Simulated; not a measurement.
Total energies of trans-PdMe(PMe3)2F (C7H21FP2Pd) from the program at PBE0-D4/def2-SVP, gas phase (1 Eh = 27.2114 eV = 2625.5 kJ/mol). The reference geometry is relaxed at PBE-D4/def2-SVP.

```xyz
32

Pd   -0.158    0.120   -0.104
C    -1.868    1.073   -0.683
H    -2.206    0.738   -1.686
H    -1.747    2.176   -0.721
H    -2.675    0.841    0.048
P    -0.655   -1.915   -1.028
C    -2.196   -2.291   -1.964
C     0.724   -2.407   -2.137
C    -0.573   -3.174    0.308
H    -2.228   -3.351   -2.288
H    -2.253   -1.636   -2.855
H    -3.074   -2.076   -1.323
H     0.722   -1.774   -3.046
H     1.640   -2.193   -1.551
H     0.676   -3.477   -2.423
H     0.364   -2.935    0.850
H    -1.430   -3.050    0.998
H    -0.553   -4.210   -0.086
F     1.566   -0.880    0.516
P     0.788    1.862    1.042
C     1.043    1.318    2.779
C     2.504    2.100    0.432
C     0.070    3.553    1.162
H     1.704    2.006    3.345
H     1.503    0.313    2.692
H     0.067    1.224    3.293
H     2.915    1.072    0.371
H     2.485    2.541   -0.583
H     3.110    2.735    1.109
H    -0.013    3.988    0.147
H    -0.949    3.490    1.592
H     0.695    4.217    1.794
```

```tsv
state	geometry	energy (Eh)
charge 0 singlet	reference	-1188.74172
charge 1 doublet	reference	-1188.45847
charge -1 doublet	reference	-1188.69005
charge 0 triplet	relaxed at PBE-D4/def2-SVP	-1188.66342
free Pd atom (singlet)	–	-127.82512
free C atom (triplet)	–	-37.76066
free H atom (doublet)	–	-0.50029
free P atom (quartet)	–	-341.02153
free F atom (doublet)	–	-99.54906
```

In the def2 sets Pd takes a core potential; there is no spin–orbit coupling.

**Question.** Work out the vertical ionisation energy to the doublet.

**Answer.** E(charge 1 doublet) − E(charge 0 singlet) = -1188.45847 − (-1188.74172) = 0.28325 Eh = 7.71 eV. For comparison, −ε of the highest occupied level is 6.04 eV at this level, 1.67 eV less.

**Question.** Work out the vertical electron affinity, to the doublet.

**Answer.** E(charge 0 singlet) − E(charge -1 doublet) = -1188.74172 − (-1188.69005) = -0.05167 Eh = -1.41 eV; negative, so the extra electron isn't bound. The basis lacks diffuse functions, which makes affinities too small.

**Question.** Give the fundamental gap IE − EA, the Mulliken electronegativity (IE + EA)/2 and the hardness (IE − EA)/2.

**Answer.** From the values in Eh: IE − EA = 0.28325 − (-0.05167) = 0.33492 Eh = 9.11 eV; (IE + EA)/2 = 3.15 eV; (IE − EA)/2 = 4.56 eV. The HOMO–LUMO gap of the same run is 6.12 eV, 2.99 eV smaller than the fundamental gap.

**Question.** Which of the charge 0 states is lowest, and how far above it are the others?

**Answer.** The singlet. triplet: -1188.66342 − (-1188.74172) = 0.07830 Eh = 205.6 kJ/mol.

**Question.** What is the binding energy per atom against free atoms?

**Answer.** Atoms: 1 × (-127.82512) + 7 × (-37.76066) + 21 × (-0.50029) + 2 × (-341.02153) + 1 × (-99.54906) = -1184.24795 Eh. Binding: -1184.24795 − (-1188.74172) = 4.49377 Eh = 122.28 eV, or 3.82 eV for each of 32 atoms (no zero-point energy, no counterpoise term).

At PBE0-D4/def2-SVP the highest occupied level of the charge -1 doublet lies above zero (up to 2.83 eV). By energy differences it is unbound by 1.41 eV (vertical, against the charge 0 singlet, at PBE0-D4/def2-SVP) and held by the finite basis.

Cost: 4 timed runs behind this (PBE0-D4/def2-SVP single point; inputs of 32 atoms) needed 11 to 44 s of wall time each, on 6 threads of Intel Xeon at 2.7 GHz. Launch command: `dft run in.yaml --threads 6 --pin off --events-out ev --progress --plain --max-ram 7833MiB`. The hosts were shared, and the program was a development build.
